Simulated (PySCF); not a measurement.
All values below come from PBE-D3(BJ)/def2-TZVP // BP86-D3(BJ)/def2-SVP in PySCF. All species are isolated molecules in the gas phase. One relaxed conformer stands for a flexible species; it need not be the lowest. 

Reference species: [Ti(CH3)4] (neutral, multiplicity 1).

```
Item                   Result
-------------------  --------
HOMO–LUMO gap         3.48 eV
coordination number         4
LUMO                 -2.67 eV
```

Changed species: [Ti(CH3)2(SH)2] (2 of 4 CH3 replaced by SH; the reference has 0 of 4 CH3 replaced by SH).

**Question.** What does the change do to the HOMO–LUMO gap, coordination number and LUMO?

**Answer.** the HOMO–LUMO gap drops by 0.37 eV, to 3.11 eV; the coordination number hardly moves; the LUMO decreases by 0.69 eV, to -3.36 eV.
